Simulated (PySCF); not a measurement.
**Computed vibrations of [Dy(H2CO)2]3+**

[Dy(H2CO)2]3+ (singlet in the valence; each metal's 4f electrons, 9 of them, lie in its core potential, out of spins and levels). PySCF 2.14.0, RKS PBE, Dy lcecp-1-SVP with ECP55, O def2-SVP, C def2-SVP, H def2-SVP; non-relativistic Hamiltonian with scalar-relativistic core potentials where named; density fitting; no spin-orbit coupling. Central differences of gradients.

```xyz
9

Dy    0.0000    0.0000    0.0000
O     0.0000    0.0000    2.1714
C     0.0000    0.0000    3.4356
H     0.9735    0.0000    3.9896
H    -0.9735    0.0000    3.9896
O     0.0000    0.0000   -2.1714
C     0.0000    0.0000   -3.4356
H     0.9735    0.0000   -3.9896
H    -0.9735    0.0000   -3.9896
```

Run from Python with OMP_NUM_THREADS=2. Where DIIS fails, smearing, a level shift and second-order steps follow.
It took 3.1 min on 2 threads of AMD EPYC 7571, on a shared host.

**Question.** What are the harmonic wavenumbers and infrared intensities?

**Answer.** Modes are labelled in D2h; negative numbers are unstable modes, those under 60 cm⁻¹ near the noise; a finer grid moves soft modes by up to 10 cm⁻¹.
```csv
cm⁻¹,km/mol,symmetry
-173,–,au
-54,–,b3u
-38,–,b2u
237,0.0,b3g
241,94.0,b2u
243,112.0,b3u
244,0.0,b2g
359,0.0,ag
376,88.0,b1u
1154,28.9,b2u
1158,0.0,b3g
1196,15.9,b3u
1197,0.0,b2g
1413,402.2,b1u
1416,0.0,ag
1549,717.7,b1u
1568,0.0,ag
2934,123.3,b1u
2934,0.0,ag
3078,107.5,b2u
3078,0.0,b3g
```

**Question.** Is this a minimum?

**Answer.** No: 3 unstable; the lowest moves the atoms so:
```
Dy   0.00  0.00  0.00
O    0.00  0.00  0.00
C    0.00  0.00  0.00
H    0.00 -0.50  0.00
H    0.00  0.50  0.00
O    0.00  0.00  0.00
C    0.00  0.00  0.00
H    0.00  0.50  0.00
H    0.00 -0.50  0.00
```

An lcecp potential fixes the number of 4f electrons, so in runs with it no electron can move into or out of that shell.
